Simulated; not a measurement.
Several starts with the same atoms were relaxed. C2H9NSi, drawn as C[C@H](N)[SiH3]. Multiplicity 1 throughout.

Start A:

```xyz
13

C     -0.6376    -1.0215    -0.9380
C      0.2584     0.1023    -0.4169
N      1.5469    -0.4373     0.0134
Si    -0.5787     0.9690     1.0262
H     -0.9004    -0.8494    -2.0041
H     -1.5745    -1.0661    -0.3432
H     -0.1220    -2.0012    -0.8432
H      0.4150     0.8480    -1.2278
H      1.6793    -0.2031     1.0244
H      2.3041     0.0725    -0.4978
H     -0.7931     0.0079     2.1183
H      0.2759     2.0675     1.5003
H     -1.8734     1.5115     0.5883
```
Charge 0, spin multiplicity 1.

Method: PBE0/def2-TZVP, restricted.

|  | start | first stationary point | final structure | point group; torsions H5-C1-C2-Si4, Si4-C2-N3-H9, N3-C2-Si4-H11 (°) | ΔE (kcal/mol) |
|---|---|---|---|---|---|
| A | torsions set: H5-C1-C2-Si4 = 120 deg, Si4-C2-N3-H9 = 0 deg, N3-C2-Si4-H11 = -60 deg | minimum | same bonds | C1; 60, 62, -62 | 0.3 |
| B | torsions set: H5-C1-C2-Si4 = 60 deg, Si4-C2-N3-H9 = 60 deg, N3-C2-Si4-H11 = 180 deg | minimum | same bonds | C1; 60, 62, 178 | 0.3 |
| C | force-field geometry of the drawing | minimum | same bonds | C1; -61, -63, -68 | 0.1 |
| D | torsions set: H5-C1-C2-Si4 = 0 deg, Si4-C2-N3-H9 = 180 deg, N3-C2-Si4-H11 = -60 deg | minimum | same bonds | C1; -61, -175, -56 | 0.0 |
| E | torsions set: H5-C1-C2-Si4 = 0 deg, Si4-C2-N3-H9 = 120 deg, N3-C2-Si4-H11 = 120 deg | minimum | same bonds | C1; -61, -175, -175 | 0.0 |
| F | torsions set: H5-C1-C2-Si4 = -60 deg, Si4-C2-N3-H9 = 120 deg, N3-C2-Si4-H11 = 60 deg | minimum | same bonds | C1; -61, -175, 64 | 0.0 |

ΔE is the electronic energy of the final structure above the lowest one found. Bonds are judged by distance (1.2 times the sum of covalent radii, 1.32 for bridging hydrogen, 1.5 where pieces are held stiffly; atoms across a flat four-ring of two O, N, S or halogen bridges, and doubly bridged s-block atoms, are not joined). These are local relaxations, not a global search.
